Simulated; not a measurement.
All-electron atom: Li+ in [He]. All-electron calculation, scalar-relativistic Kohn-Sham, BLYP, spin-polarised, spherical densities, finite nucleus; Fermi nuclear charge, rms radius 2.444 fm. Program: a radial shooting solver on a logarithmic mesh with Libxc functionals.

Normalised radial functions P(r) = r R(r), r in bohr:

r	1s
0.03133	0.2672
0.03677	0.3085
0.0428	0.3526
0.05023	0.4046
0.05848	0.4595
0.06862	0.5230
0.08053	0.5922
0.09375	0.6626
0.11	0.7407
0.1281	0.8173
0.1503	0.8982
0.175	0.9726
0.2053	1.0447
0.239	1.1034
0.2805	1.1502
0.3292	1.1765
0.3832	1.1783
0.4497	1.1522
0.5236	1.0990
0.6144	1.0135
0.7153	0.9071
0.8394	0.7748
0.9771	0.6380
1.147	0.4929
1.346	0.3574
1.567	0.2463
1.838	0.1533
2.14	0.0889

1s: eigenvalue -60.719 eV, 0 radial nodes, <r> = 0.579 bohr, 90 % of the charge inside 1.05 bohr.

Time and hardware: the run behind this took 0.09 s of wall time on one thread (processor not recorded).
